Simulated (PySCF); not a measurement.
## Optical rotation: `[C@]12(Cl)[C@@H](F)C=C[C@H]1C2`, C$_{6}$H$_{6}$ClF

Geometry (Å), atoms numbered from 1 in this order:
```xyz
14

F     0.9490   -2.0111   -0.4837
C     0.7678   -0.9911    0.4303
C     1.5306    0.2457    0.0212
C     0.7350    1.2952   -0.1336
C    -0.6853    0.9446    0.1031
C    -1.2559   -0.0810   -0.8488
C    -0.6788   -0.5215    0.4580
Cl   -1.7135   -1.1938    1.6965
H     1.0971   -1.3937    1.3970
H     2.5936    0.2058   -0.1300
H     1.0426    2.2895   -0.4044
H    -1.3474    1.6547    0.5719
H    -0.7064   -0.3235   -1.7464
H    -2.3291   -0.1203   -0.9532
```

Method: TDDFT B3LYP/def2-SVPD circular dichroism and optical rotation, one conformer, gas phase (PySCF 2.14.0). Geometry: GFN2-xTB.

States above about 7.2 eV (minus the energy of the highest occupied orbital) lie near or above the ionisation threshold and depend on the basis.

Stereocentres: C2 S, C5 R, C7 S.

Problem. Give the optical rotatory dispersion at 633, 589.3, 546, 436, 405, 365, 355 nm.

Solution. [α] in deg dm⁻¹ (g/mL)⁻¹:
```csv
λ (nm),origin-invariant length gauge,modified velocity gauge,length gauge (centre of mass),isotropic polarisability (au)
633,+147.1,+111.0,+147.1,79.8
589.3,+174.6,+132.1,+174.6,80.1
546,+210.8,+160.0,+210.9,80.5
436,+386.3,+297.5,+387.0,82.0
405,+482.7,+374.2,+483.9,82.8
365,+682.5,+535.5,+684.9,84.1
355,+755.0,+594.6,+757.8,84.5
```

Problem. And for the mirror image at 589.3 nm?

Solution. -174.6 deg dm⁻¹ (g/mL)⁻¹ (origin-invariant length gauge): the same size and the opposite sign.

Problem. What is the molar rotation [Φ] = [α]·M/100 of the geometry above at 589.3 nm?

Solution. With M = 132.56 g/mol, +231.4 deg cm² dmol⁻¹ (origin-invariant length gauge).

The first excitation lies at 5.59 eV (222 nm) with R = +34.1 × 10⁻⁴⁰ esu² cm² (velocity form).

Cost: a run of the PySCF calculation behind this (14 atoms in its input) needed 1.8 min (wall time) on one thread of Arm Neoverse V1, with a peak memory of 0.94 GiB. The host was shared with other jobs.
